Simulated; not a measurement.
The dysprosium ion Dy4+, configuration [Xe] 4f8. Method: scalar-relativistic Kohn-Sham, r2SCAN, spin-unpolarised, spherical densities, finite nucleus; meta-GGA in the generalised Kohn-Sham scheme; Fermi nuclear charge, rms radius 5.2218 fm; computed with a radial shooting solver on a logarithmic mesh with Libxc functionals.

Normalised radial functions P(r) = r R(r), r in bohr:

r             3d       4p      4f
0.00185   0.0001   0.0083  0.0000
0.002154  0.0002   0.0108  0.0000
0.002507  0.0003   0.0139  0.0000
0.002895  0.0004   0.0178  0.0000
0.003371  0.0006   0.0230  0.0000
0.003893  0.0009   0.0293  0.0000
0.004532  0.0013   0.0378  0.0000
0.005234  0.0020   0.0479  0.0000
0.006093  0.0030   0.0615  0.0000
0.007093  0.0045   0.0786  0.0000
0.008192  0.0066   0.0988  0.0000
0.009537  0.0100   0.1250  0.0000
0.01101   0.0146   0.1553  0.0001
0.01282   0.0218   0.1938  0.0001
0.01481   0.0318   0.2368  0.0002
0.01724   0.0470   0.2893  0.0003
0.02007   0.0689   0.3483  0.0005
0.02318   0.0984   0.4087  0.0009
0.02698   0.1418   0.4740  0.0015
0.03116   0.1984   0.5325  0.0024
0.03628   0.2792   0.5832  0.0041
0.04189   0.3804   0.6117  0.0067
0.04877   0.5183   0.6093  0.0110
0.05678   0.6920   0.5603  0.0179
0.06557   0.8909   0.4601  0.0280
0.07633   1.1338   0.2911  0.0442
0.08816   1.3862   0.0736  0.0669
0.1026    1.6589  -0.2007  0.1014
0.1185    1.8993  -0.4727  0.1471
0.138     2.1025  -0.7241  0.2124
0.1606    2.2188  -0.8784  0.2979
0.1855    2.2208  -0.8817  0.3986
0.216     2.0940  -0.6979  0.5242
0.2494    1.8587  -0.3481  0.6567
0.2904    1.5200   0.1583  0.8022
0.3353    1.1591   0.6832  0.9337
0.3904    0.7930   1.1698  1.0511
0.4545    0.4882   1.4810  1.1305
0.5249    0.2757   1.5609  1.1585
0.611     0.1318   1.4289  1.1336
0.7057    0.0569   1.1628  1.0634
0.8215    0.0197   0.8252  0.9509
0.9487    0.0060   0.5286  0.8211
1.104     0.0014   0.2896  0.6735
1.286     0.0002   0.1376  0.5276
1.485     0.0000   0.0587  0.3993
1.729     0.0000   0.0201  0.2808
1.996     0.0000   0.0061  0.1887
2.324     0.0000   0.0014  0.1146
2.684     0.0000   0.0003  0.0654
3.125     0.0000   0.0000  0.0324
3.638     0.0000   0.0000  0.0140
4.201     0.0000   0.0000  0.0055
4.891     0.0000   0.0000  0.0017
5.648     0.0000   0.0000  0.0005
6.576     0.0000   0.0000  0.0001
7.594     0.0000   0.0000  0.0000
8.841     0.0000   0.0000  0.0000

3d: eigenvalue -1345.5 eV, 0 radial nodes, <r> = 0.212 bohr, 90 % of the charge inside 0.330 bohr. 4p: eigenvalue -352.15 eV, 2 radial nodes at r = 0.0920, 0.278 bohr, <r> = 0.559 bohr, 90 % of the charge inside 0.812 bohr. 4f: eigenvalue -54.840 eV, 0 radial nodes, <r> = 0.761 bohr, 90 % of the charge inside 1.27 bohr.

Timing: the run behind this took 0.16 s of wall time on one thread (processor not recorded).
